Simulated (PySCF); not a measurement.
Isomers of CH5BN2. All species are isolated molecules in the gas phase. One relaxed conformer stands for each flexible species; it need not be the lowest. Strings in code marks are SMILES.

The vertical ionisation energy (Delta-SCF) from two functionals at the same geometries (B3LYP-D3(BJ)/def2-TZVP), both in PySCF: PBE-D3(BJ)/def2-TZVP and B3LYP-D3(BJ)/def2-TZVP. B3LYP has the VWN-RPA correlation part, as in Gaussian. Delta-SCF ions had no search for a lower state. 

```json
[
 {"species": "`B=C(N)N` (N–C–N–H torsion -64°, N–C–N–H torsion -64°)", "PBE-D3(BJ)/def2-TZVP (eV)": "7.11"},
 {"species": "`C=NBN` (C–N–B–N torsion -91°, N–B–N–H torsion -173°)", "PBE-D3(BJ)/def2-TZVP (eV)": "8.72"},
 {"species": "`C(/N)(=N\\[H])B` (H–B–C–N torsion -122°, N–C–N–H torsion 7°)", "PBE-D3(BJ)/def2-TZVP (eV)": "9.33"},
 {"species": "`C(/BN)=N/[H]` (N–C–B–N torsion -180°, C–B–N–H torsion 0°)", "PBE-D3(BJ)/def2-TZVP (eV)": "9.28"}
]
```

Problem. What does B3LYP-D3(BJ)/def2-TZVP give for each?

Solution. 
- `B=C(N)N` (N–C–N–H torsion -64°, N–C–N–H torsion -64°): 7.25
- `C=NBN` (C–N–B–N torsion -91°, N–B–N–H torsion -173°): 8.94
- `C(/N)(=N\[H])B` (H–B–C–N torsion -122°, N–C–N–H torsion 7°): 9.38
- `C(/BN)=N/[H]` (N–C–B–N torsion -180°, C–B–N–H torsion 0°): 9.57
Over these rows, drawn at random from the members with no instability flagged (it was tested for open shells, ions and some series alone), PBE minus B3LYP-D3(BJ): mean -0.18 eV, from -0.29 eV to -0.05 eV.
